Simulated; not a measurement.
**Which method gave which barrier?**

Saddle point of C$_{2}$H$_{8}$OSi, closed shell (C₂H₈OSi (CO[SiH2]C) → CH₄Si ([CH3][SiH]) + CH₄O ([CH3][OH]) (still joined by a long Si–O bond); bonds formed: O2–H4; bonds broken: Si1–H4; bonds weakened to dative contacts: Si1–O2), PBE0-D4/def2-TZVP structure:

| atom | x (Å) | y (Å) | z (Å) |
| --- | --- | --- | --- |
| Si1 | -0.9137 | 0.5251 | 0.3106 |
| O2 | 0.2730 | -0.9382 | 0.4474 |
| C3 | 1.5328 | -0.7030 | 1.0583 |
| H4 | -0.6863 | -0.8216 | 1.2243 |
| H5 | 0.0502 | 1.6716 | 0.4594 |
| C6 | -1.3874 | 0.5360 | -1.5058 |
| H7 | 2.1474 | -0.0973 | 0.3868 |
| H8 | 1.4170 | -0.1642 | 2.0055 |
| H9 | 2.0201 | -1.6609 | 1.2472 |
| H10 | -2.0095 | -0.3216 | -1.7657 |
| H11 | -1.9520 | 1.4452 | -1.7342 |
| H12 | -0.4916 | 0.5288 | -2.1339 |

Program: an electronic-structure code. Basis: def2-TZVPP, with def2-QZVPP for the basis limit. Cores are frozen in the correlated methods. Extrapolation: Hartree–Fock as exp(−7.88 √X), correlation as X^−2.97. Four methods, as single points on the PBE0-D4 structures, gave these electronic barriers from the start structure: 289.4, 317.9, 364.7, 418.6 kJ/mol.

Question: The methods were, in alphabetical order, BHLYP-D4, HF, PBE-D4, r2SCAN-D4. Which gave which? (Judge from chemistry; the calculation decides.)

Answer: The calculation gives: PBE-D4 289.4; r2SCAN-D4 317.9; BHLYP-D4 364.7; HF 418.6 kJ/mol. For comparison, CCSD(T) at an estimated basis limit (MP2 extrapolated from triple and quadruple zeta, plus CCSD(T) − MP2 in triple zeta) gives 337.1 kJ/mol.

No T1 diagnostic of these runs exceeds 0.014. The restricted Hartree–Fock reference is unstable towards an unrestricted one at one or more of these structures.

Losses and insertions of silylenes and their heavier kin drive the gas-phase chemistry of silicon and germanium vapour deposition.

Labels in which every atom is bracketed show which atoms are joined, not bond orders.

For scale, one of the runs: CCSD(T)/def2-TZVPP, 247 basis functions, launched by `dft run in.yaml --threads 4 --pin off --events-out ev --progress --plain --max-ram 9574MiB`. The run took 110 s on 4 CPU threads of an Arm Neoverse V1 (shared host), with 5.1 GiB of host memory at its peak.
